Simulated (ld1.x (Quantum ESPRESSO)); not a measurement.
## Logarithmic derivatives: No (Z = 102), ultrasoft

nobelium (No), ultrasoft, made with ld1.x (Quantum ESPRESSO) 7.5 (PBE, non-relativistic). Core [Xe] 4f14 5d10 5f13, reference 6s2 6p6 6d1.5 7s1.5 7p0. Waves: 6s (bound): rcut 2.35, rcutus 2.80 bohr; 7s (bound): rcut 2.35, rcutus 2.80 bohr; 6p (bound): rcut 2.15, rcutus 2.45 bohr; 7p (bound, empty): rcut 2.15, rcutus 2.45 bohr; 6d (bound): rcut 2.30, rcutus 3.15 bohr; 6d channel at 1.1 Ry: rcut 2.30, rcutus 3.15 bohr. Local part: all-electron potential smoothed inside 1.95 bohr (lloc = -2). Core correction: Bessel-smoothed model core, default radius (core density twice the valence density). Augmentation charge: PSQ, inside the norm-conserving radii.

The phase is arctan(r·u′/u) with u = r·R(r), unwrapped; energies in Ry, scanned from -5 to 5 Ry. A pole is an energy at which the radial function vanishes at the test radius. The pseudo phase is shifted by a multiple of π to meet the all-electron one at the reference energy, and phase errors are pseudo minus all-electron; the curves can meet again beyond the range given. Levels narrower than the energy grid can be missing from the lists of poles.

```tsv
channel	radius (bohr)	reference energy (Ry)	poles, all-electron	poles, pseudo	unbroken range about the reference energy with phases within 0.05 rad	phase error 1 Ry above the reference energy (rad)
s	3.38	-0.25	-3.14, 1.66	-3.14, 1.61, 4.81	below 2.8	-0.002
p	3.38	-0.09	-1.82, 2.52	-1.82, 2.57	below 4.4	+0.003
d	3.38	-0.20	0.23, 4.35	-1.82, 0.23, 4.30	-1.6 to 1.8	-0.001
```

The ghost test of this file was not conclusive. Its overlap operator is not positive definite in a basis up to 400 Ry (lowest eigenvalue d -0.74), so the file is unfit for use: the generalised eigenproblem breaks down once the basis is large enough, and its test numbers describe a broken file.

Phases in the d channel:

```
E (Ry)  all-electron  pseudo
 -5.00         1.437   4.581
 -4.74         1.433   4.578
 -4.48         1.429   4.574
 -4.22         1.425   4.570
 -3.96         1.419   4.566
 -3.70         1.414   4.561
 -3.44         1.408   4.556
 -3.18         1.401   4.550
 -2.92         1.393   4.544
 -2.66         1.383   4.538
 -2.40         1.372   4.533
 -2.14         1.359   4.535
 -1.88         1.342   4.640
 -1.62         1.320   1.258
 -1.36         1.290   1.264
 -1.10         1.244   1.227
 -0.84         1.162   1.149
 -0.58         0.963   0.952
 -0.32         0.022   0.017
 -0.06        -1.278  -1.279
  0.20        -1.551  -1.553
  0.46        -1.665  -1.667
  0.72        -1.745  -1.746
  0.98        -1.825  -1.825
  1.24        -1.930  -1.930
  1.50        -2.105  -2.109
  1.76        -2.488  -2.517
  2.02        -3.329  -3.413
  2.28        -4.034  -4.092
  2.54        -4.326  -4.361
  2.80        -4.465  -4.488
  3.06        -4.545  -4.562
  3.32        -4.597  -4.611
  3.58        -4.636  -4.647
  3.84        -4.666  -4.675
  4.10        -4.691  -4.697
  4.36        -4.713  -4.717
  4.62        -4.733  -4.734
  4.88        -4.753  -4.750
```

Timing: the run behind this took 1.3 s on one thread (processor not recorded).
